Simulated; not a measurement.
`BOB` + `C=C[NH][GeH3]` → `B[N]([GeH3])C=C` + `BO`  (ligand exchange at a B–O bond)

Computed with an electronic-structure code on PBE0-D4/def2-TZVP structures; ΔE is electronic, products minus reactants. CBS: MP2 limit from def2 TZ/QZ plus the TZ coupled-cluster correction, frozen cores. This one scheme is used for every species. Functionals use def2-TZVPP. B3LYP here is the variant with VWN-RPA as its local correlation; programs differ in this. For Ge outer-core shells are correlated without core-valence functions, which leaves a few kJ/mol of doubt a bond. Scalar relativity is left out up to krypton. One conformer a species, not always the lowest.

`BOB`:

```xyz
7

B    -1.010    0.307   -0.592
O    -0.040   -0.614   -0.316
B     1.004   -0.407    0.540
H    -0.976    1.382   -0.063
H    -1.866   -0.011   -1.364
H     1.781   -1.303    0.688
H     1.108    0.646    1.106
```

`C=C[NH][GeH3]`:

Z-matrix (Å, degrees):
```
Ge
N 1 1.840
H 1 1.534 2 106.4
H 1 1.543 2 112.4 3 120.4
H 1 1.535 2 106.4 3 -119.7
C 2 1.378 1 123.3 3 165.5
H 2 1.009 1 117.7 3 -40.0
C 6 1.334 2 126.9 1 159.0
H 6 1.088 2 113.8 1 -22.9
H 8 1.085 6 122.0 2 -2.2
H 8 1.081 6 120.2 2 176.9
```

`B[N]([GeH3])C=C`:

Cartesian coordinates in Å:
```
B -1.393 -1.343 0.280
N -0.389 -0.386 0.070
Ge -0.266 1.125 1.174
C 0.538 -0.537 -0.964
C 1.532 0.294 -1.267
H -1.443 -2.296 -0.444
H -2.175 -1.190 1.172
H 1.111 1.122 1.855
H -1.402 0.997 2.188
H -0.417 2.380 0.303
H 0.386 -1.441 -1.547
H 1.730 1.209 -0.721
H 2.188 0.066 -2.096
```

`BO`:

```xyz
5

B     0.051   -0.291    0.300
O    -0.052    0.954   -0.207
H     0.227   -0.380    1.480
H    -0.034   -1.253   -0.416
H    -0.192    0.970   -1.157
```

```tsv
level	ΔE (kJ/mol)
PBE-D4	-46.3
r2SCAN-D4	-38.8
PBE0-D4	-40.6
ωB97M-V	-37.6
PBE0	-36.3
B3LYP	-28.4
SCS-MP2/def2-TZVPP	-37.5
CCSD(T)/def2-TZVPP	-43.1
```

Q: What does CCSD(T)/CBS give? (Estimate.)

A: The calculation gave: -41.8 kJ/mol. The listed levels differ from it by -4.5, 3.0, 1.2, 4.2, 5.5, 13.4, 4.3, -1.3 kJ/mol.

Largest T1 diagnostic among the species: 0.014.

In def2-TZVPP, CCSD(T) changes the Hartree–Fock value by −35.9 kJ/mol (the triples alone add −5.3 kJ/mol) and MP2 changes it by −36.6 kJ/mol. The D4 term adds −7.9 kJ/mol with B3LYP and −4.3 kJ/mol with PBE0; it sums over pairs of atoms, weighted by their polarisabilities, and B3LYP, whose exchange is more repulsive, gets the larger term.

CCSD(T)/CBS has its own doubt, a few kJ/mol and more with outer-core shells, so smaller differences from it don't rank the levels.

Wall-clock times of runs on species here (5 to 13 atoms): PBE-D4/def2-TZVPP single point (4 runs), 0.75 to 9.5 s each on 2 to 4 threads, plus one NVIDIA H100 GPU for one of the runs; r2SCAN-D4/def2-TZVPP single point (4 runs), 1.5 to 9 s each on 2 to 4 threads, plus one NVIDIA H100 GPU for one of the runs; CCSD(T)/def2-TZVPP single point (4 runs), 2.5 s to 2.4 min each on 2 to 4 threads, plus one NVIDIA H100 GPU for one of the runs; PBE0-D4/def2-TZVP vibrational analysis (3 runs), 13 s to 2.2 min each on 2 to 4 threads. They ran on various AMD EPYC, Arm Neoverse and Intel Xeon processors (where recorded). Some hosts and some GPUs were shared, so the times are rough. The program was a development build.
